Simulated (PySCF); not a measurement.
C₅H₆O₂, SMILES O=CCC1=COC1.

Geometry: PBE0-D3(BJ)/def2-SVP. The structure was generated by enumeration, and PubChem lists no compound with its InChIKey, so it may never have been made. One conformer was computed; it need not be the lowest.

Method: PBE0-D3(BJ)/def2-SVP run with PySCF.

Harmonic, unscaled wavenumbers; measured fundamentals usually lie a few per cent lower.

Computed vibrational spectrum:
| mode | ν (cm⁻¹) | IR (km/mol) | moving atoms (share of kinetic energy) |
|---|---|---|---|
| 1 | 45 | 5.6 | O 64 %, C 26 %, H 10 % |
| 2 | 66 | 2.9 | C 55 %, H 27 %, O 19 % |
| 3 | 167 | 1.7 | C 52 %, H 30 %, O 18 % |
| 4 | 310 | 1.9 | C 60 %, H 32 % |
| 5 | 390 | 1.9 | C 54 %, O 25 %, H 21 % |
| 6 | 458 | 31.7 | H 52 %, C 37 %, O 11 % |
| 7 | 478 | 24.1 | C 36 %, O 35 %, H 29 % |
| 8 | 694 | 0.8 | C 56 %, H 36 %, O 9 % |
| 9 | 848 | 0.8 | H 47 %, C 43 %, O 10 % |
| 10 | 889 | 6.7 | H 59 %, C 39 % |
| 11 | 936 | 45.9 | O 40 %, C 34 %, H 26 % |
| 12 | 981 | 16.3 | C 44 %, H 43 %, O 13 % |
| 13 | 996 | 14.0 | H 60 %, C 37 % |
| 14 | 1020 | 36.6 | C 58 %, H 27 %, O 16 % |
| 15 | 1075 | 11.8 | C 67 %, H 31 % |
| 16 | 1097 | 76.6 | C 50 %, H 35 %, O 15 % |
| 17 | 1124 | 4.6 | H 86 %, C 9 % |
| 18 | 1169 | 14.8 | H 65 %, C 33 % |
| 19 | 1233 | 8.8 | H 80 %, C 17 % |
| 20 | 1263 | 7.8 | H 62 %, C 35 % |
| 21 | 1325 | 3.2 | C 71 %, H 29 % |
| 22 | 1351 | 37.7 | C 44 %, H 40 %, O 16 % |
| 23 | 1407 | 7.7 | H 84 %, C 9 % |
| 24 | 1420 | 10.8 | H 86 %, C 13 % |
| 25 | 1461 | 6.3 | H 86 %, C 13 % |
| 26 | 1747 | 6.8 | C 94 % |
| 27 | 1888 | 229.3 | C 60 %, O 38 % |
| 28 | 2906 | 95.6 | H 92 % |
| 29 | 3058 | 10.4 | H 95 % |
| 30 | 3086 | 15.6 | H 95 % |
| 31 | 3131 | 5.5 | H 90 %, C 10 % |
| 32 | 3161 | 8.1 | H 90 %, C 10 % |
| 33 | 3242 | 3.3 | H 90 %, C 10 % |
